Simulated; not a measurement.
Results of a calculation; reference values are marked as such.
Minus the highest occupied eigenvalue as an estimate of the ionisation energy, Dy60+ to Dy65+. The LB94 potential has the -1/r tail that LDA and GGA lack but no energy functional. Code: a radial shooting solver on a logarithmic mesh with Libxc functionals. Model: scalar-relativistic Kohn-Sham, LB94 model potential, spin-polarised, spherical densities, finite nucleus; open shells are filled with parallel spins first (spin-orbit coupling, left out, can overturn this in heavy ions); Fermi nuclear charge, rms radius 5.2218 fm.

[
 {"species": "Dy60+", "configuration": "[He] 2s2 2p2", "HOMO": "2p up", "-e(HOMO) (eV)": "13545.7", "<r> (bohr)": "0.0757", "IE, NIST (eV)": "14144", "kind": "theory"},
 {"species": "Dy61+", "configuration": "[He] 2s2 2p1", "HOMO": "2p up", "-e(HOMO) (eV)": "13846.0", "<r> (bohr)": "0.0751", "IE, NIST (eV)": "14495", "kind": "theory"},
 {"species": "Dy62+", "configuration": "[He] 2s2", "HOMO": "2s", "-e(HOMO) (eV)": "14956.9", "<r> (bohr)": "0.0856", "IE, NIST (eV)": "14936", "kind": "theory"},
 {"species": "Dy63+", "configuration": "[He] 2s1", "HOMO": "2s up", "-e(HOMO) (eV)": "15244.1", "<r> (bohr)": "0.0852", "IE, NIST (eV)": "15228.1", "kind": "theory"},
 {"species": "Dy64+", "configuration": "[He]", "HOMO": "1s", "-e(HOMO) (eV)": "61779", "<r> (bohr)": "0.0210", "IE, NIST (eV)": "61736.6", "kind": "theory"},
 {"species": "Dy65+", "configuration": "1s1", "HOMO": "1s up", "-e(HOMO) (eV)": "63004", "<r> (bohr)": "0.0209", "IE, NIST (eV)": "63073.2", "kind": "theory"}
]

Reference values: NIST Atomic Spectra Database (exp. = measured, semi-emp. = semi-empirical, theory = theoretical value adopted there). Open shells are spherical and high-spin; term and fine-structure splittings are not resolved. Spin-orbit splitting is averaged out at the scalar-relativistic level.

Timing: 6 timed runs behind this took 0.02 to 0.05 s of wall time each (median 0.04 s), on one thread (processor not recorded).
